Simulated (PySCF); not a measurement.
Isomers of CH3B3. Gas-phase values, no solvent. One relaxed conformer stands for each flexible species; it need not be the lowest. Strings in code marks are SMILES. Quantity: electronic energy of isomers of CH3B3 relative to `B1B2BC12`. Level 1: PBE-D3(BJ)/def2-TZVP // PBE0-D3(BJ)/def2-TZVP (PySCF). Level 2: ωB97X-D3(BJ)/def2-TZVP // PBE0-D3(BJ)/def2-TZVP (PySCF).

```json
[
 {"case": "`B=C=BB` (C–B–B–H torsion 46°)", "level 1 (kcal/mol)": "19.3", "level 2 (kcal/mol)": "withheld"},
 {"case": "`BC1=BB1` (H–B–C–B torsion 0°)", "level 1 (kcal/mol)": "30.5", "level 2 (kcal/mol)": "31.4"},
 {"case": "`B1B2CB12`", "level 1 (kcal/mol)": "38.4", "level 2 (kcal/mol)": "47.0"},
 {"case": "`BB1B=C1` (H–B–B–C torsion 91°)", "level 1 (kcal/mol)": "42.4", "level 2 (kcal/mol)": "43.0"},
 {"case": "`B=BB=C` (B–B–B–C torsion 15°)", "level 1 (kcal/mol)": "54.2", "level 2 (kcal/mol)": "62.8"},
 {"case": "`CB1B=B1`", "level 1 (kcal/mol)": "58.6", "level 2 (kcal/mol)": "71.2"}
]
```

Task: Fit level 2 = a + b·x to the 5 complete rows by least squares, with x = level 1 in kcal/mol. Give a, b and the rms residual, and predict the withheld value.

Result: Means of the 5 rows: x̄ = 44.82, ȳ = 51.08 kcal/mol. Σ(x − x̄)² = 530.01 and Σ(x − x̄)(y − ȳ) = 714.75, so b = 1.349 and a = ȳ − b·x̄ = -9.38 kcal/mol. The rms residual is 3.08 kcal/mol. At x = 19.3 the line gives 16.7 kcal/mol, outside the range of the fitted rows. The run for `B=C=BB` (C–B–B–H torsion 46°) gave 20.8 kcal/mol, so the line is off by 4.1 kcal/mol, within twice the rms residual.

Codes: PySCF.
